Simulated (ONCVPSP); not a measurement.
**Scattering properties, ONCV potential for Sb (Z = 51)**

```
Element                 : antimony
Generator               : ONCVPSP 4.0.1
Type                    : optimised norm-conserving Vanderbilt (ONCV)
Functional              : LDA (Perdew-Wang 92)
Relativity              : scalar-relativistic
Frozen core             : [Ar] 3d10
Valence charge          : 23
Reference configuration : 4s2 4p6 4d10 5s2 5p3
Partial waves           : 4s+5s: rc 1.55 bohr, ncon 5, nbas 9, qcut 6 1/bohr, 2 projectors; 4p+5p: rc 1.35 bohr, ncon 3, nbas 6, qcut 9.7 1/bohr, 2 projectors; 4d: rc 0.95 bohr, ncon 4, nbas 8, qcut 10.9 1/bohr, local; f scattering state at 0.12 Ha: rc 1.60 bohr, ncon 4, nbas 8, qcut 6.7 1/bohr, 3 projectors, debl 1.3 Ha
Local potential         : the d channel
Core correction         : Teter function, fcfact 5, rcfact 1.55
```

The phase is arctan(r·R′/R) of the radial function R(r), unwrapped; energies in Ha, scanned from -7 to 5 Ha. A pole is an energy at which the radial function vanishes at the test radius. The pseudo phase is shifted by a multiple of π to meet the all-electron one at the reference energy, and phase errors are pseudo minus all-electron; the curves can meet again beyond the range given. Levels narrower than the energy grid can be missing from the lists of poles.

```json
{"channel": "s", "radius (bohr)": "1.58", "reference energy (Ha)": "-0.48", "poles, all-electron": "-5.30, 4.86", "poles, pseudo": "-5.30, 4.54", "unbroken range about the reference energy with phases within 0.05 rad": "the whole range", "phase error 1 Ha above the reference energy (rad)": "-0.001"}
{"channel": "p", "radius (bohr)": "1.37", "reference energy (Ha)": "-0.18", "poles, all-electron": "-3.03", "poles, pseudo": "-3.03", "unbroken range about the reference energy with phases within 0.05 rad": "the whole range", "phase error 1 Ha above the reference energy (rad)": "-0.000"}
{"channel": "d", "radius (bohr)": "0.97", "reference energy (Ha)": "-1.23", "poles, all-electron": "4.73", "poles, pseudo": "4.62", "unbroken range about the reference energy with phases within 0.05 rad": "the whole range", "phase error 1 Ha above the reference energy (rad)": "-0.000"}
{"channel": "f", "radius (bohr)": "1.62", "reference energy (Ha)": "0.12", "poles, all-electron": "2.39", "poles, pseudo": "2.39", "unbroken range about the reference energy with phases within 0.05 rad": "the whole range", "phase error 1 Ha above the reference energy (rad)": "+0.000"}
```

Note: ghosts flagged at negative energy: f at -381.2 eV; GHOST(+) flags only above 600 eV. A true bound ghost makes a file unfit for plane-wave use.

Phases in the p channel:

| E (Ha) | all-electron | pseudo |
| --- | --- | --- |
| -6.96 | 1.216 | 1.216 |
| -6.32 | 1.152 | 1.152 |
| -5.68 | 1.030 | 1.030 |
| -5.04 | 0.713 | 0.712 |
| -4.40 | -0.438 | -0.438 |
| -3.76 | -1.306 | -1.306 |
| -3.12 | -1.550 | -1.550 |
| -2.48 | -1.666 | -1.666 |
| -1.84 | -1.747 | -1.747 |
| -1.20 | -1.820 | -1.820 |
| -0.56 | -1.902 | -1.902 |
| 0.08 | -2.009 | -2.009 |
| 0.72 | -2.171 | -2.171 |
| 1.36 | -2.453 | -2.453 |
| 2.00 | -2.961 | -2.963 |
| 2.64 | -3.594 | -3.598 |
| 3.28 | -4.021 | -4.025 |
| 3.92 | -4.251 | -4.255 |
| 4.56 | -4.383 | -4.387 |

Run time: the ONCVPSP run behind this took 5.3 s of wall time on one thread (processor not recorded).
